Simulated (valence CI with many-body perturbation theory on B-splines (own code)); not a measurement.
# Fr66+ in brief

Level of theory: relativistic CI+MBPT: three valence electrons over a frozen Dirac-Fock core [Ar], radial functions for each j: 7 s, 7 p, 8 d, 6 f, 4 g, 1 h, with the one-electron correlation potential Σ1, the two-electron term Σ2, the three-electron term Σ3, Breit, model QED; selected CI, second order for the rest, scaled by the run's own slope (own B-spline code, finite nucleus).

No measured spectrum was set against this ion. As an estimate, large intervals hold to a few tenths of a per cent, small ones and those within an open d or f shell to about a per cent. The list stops below the first excitations out of the core. Only levels of the ground parity were solved; by the run's estimate the other parity begins above the list, which can be wrong where configurations are misplaced.

Levels are named by their leading jj configuration (3d3/2^4 stands for four electrons in 3d with j = 3/2), which in mixed levels can hold well under half, so a name can repeat and another be missing.

Rates and lifetimes use the calculated energies. Strong lines usually hold to 10 to 20 %, long lifetimes can be off by a factor of two.

Question: What is the ground level?

Answer: (3d3/2^3) J=3/2, composition 42 % 3d³ ²D + 39 % 3d³ ⁴F + 12 % 3d³ ²P, g = 0.744.

Question: How well does LS coupling describe the low levels?

Answer: Among the lowest 7 levels the leading LS term, summed over configurations, holds 52 % on average. For single configurations the figures are 52 % in LS and 100 % in jj coupling. Terms mix most in the J = 3/2 level at 1254900 cm⁻¹, where the leading one holds 38 %.

Question: What is the ionisation energy?

Answer: 7670.3 eV; NIST lists 7670 ± 40 eV (theoretical).

Cost: the run behind this took 17 s (wall time) on one thread of Arm Neoverse V1. The host was shared with other jobs, which can slow a run.
